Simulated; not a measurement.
Values are calculated unless marked as measured or tabulated.
All-electron atom: No2+ in [Rn] 5f14 (the NIST ground configuration). Level of theory: scalar-relativistic Kohn-Sham, r2SCAN, spin-polarised, spherical densities, finite nucleus; meta-GGA in the generalised Kohn-Sham scheme; Fermi nuclear charge, rms radius 5.9 fm (estimated from 0.836 A^(1/3) + 0.57 fm) (a radial shooting solver on a logarithmic mesh with Libxc functionals).

Radial electron density D(r) = 4 pi r^2 rho(r):

| r (bohr) | D(r) (e/bohr) |
|---|---|
| 0.0005792 | 20.19 |
| 0.0006743 | 24.35 |
| 0.0007913 | 29.55 |
| 0.0009286 | 35.66 |
| 0.001081 | 42.42 |
| 0.001269 | 50.61 |
| 0.001489 | 59.94 |
| 0.001733 | 69.85 |
| 0.002034 | 81.28 |
| 0.002387 | 93.53 |
| 0.002801 | 106.2 |
| 0.003261 | 118.2 |
| 0.003827 | 130.1 |
| 0.004491 | 140.4 |
| 0.005228 | 147.8 |
| 0.006135 | 152.4 |
| 0.007199 | 153.1 |
| 0.008381 | 150.2 |
| 0.009835 | 144.3 |
| 0.01154 | 137.5 |
| 0.01344 | 132.8 |
| 0.01577 | 132.9 |
| 0.0185 | 140.8 |
| 0.02154 | 155.8 |
| 0.02528 | 176.6 |
| 0.02967 | 196.2 |
| 0.03454 | 206.5 |
| 0.04053 | 203.5 |
| 0.04756 | 188.1 |
| 0.05537 | 171.1 |
| 0.06497 | 163.8 |
| 0.07625 | 174.4 |
| 0.08948 | 194.4 |
| 0.1042 | 203.5 |
| 0.1222 | 188.6 |
| 0.1434 | 156.7 |
| 0.167 | 134.2 |
| 0.196 | 135.8 |
| 0.23 | 150.7 |
| 0.2677 | 149.9 |
| 0.3142 | 121.5 |
| 0.3687 | 83.20 |
| 0.4292 | 60.32 |
| 0.5037 | 55.15 |
| 0.5911 | 55.70 |
| 0.6881 | 50.70 |
| 0.8075 | 40.17 |
| 0.9476 | 29.79 |
| 1.103 | 22.36 |
| 1.295 | 16.34 |
| 1.519 | 11.15 |
| 1.769 | 6.937 |
| 2.076 | 3.619 |
| 2.436 | 1.581 |
| 2.858 | 0.5672 |
| 3.327 | 0.1762 |
| 3.905 | 0.04145 |
| 4.582 | 0.007790 |
| 5.335 | 0.001288 |
| 6.26 | 0.0001515 |

D(r) has 5 maxima, at r = 0.00681, 0.0362, 0.103, 0.247, 0.568 bohr, and minima at 0.0146, 0.0639, 0.178, 0.496 bohr, inside which lie 1.81, 10.66, 30.19, 63.12 electrons.

Run time: the calculation behind this took 0.27 s on one thread (processor not recorded).
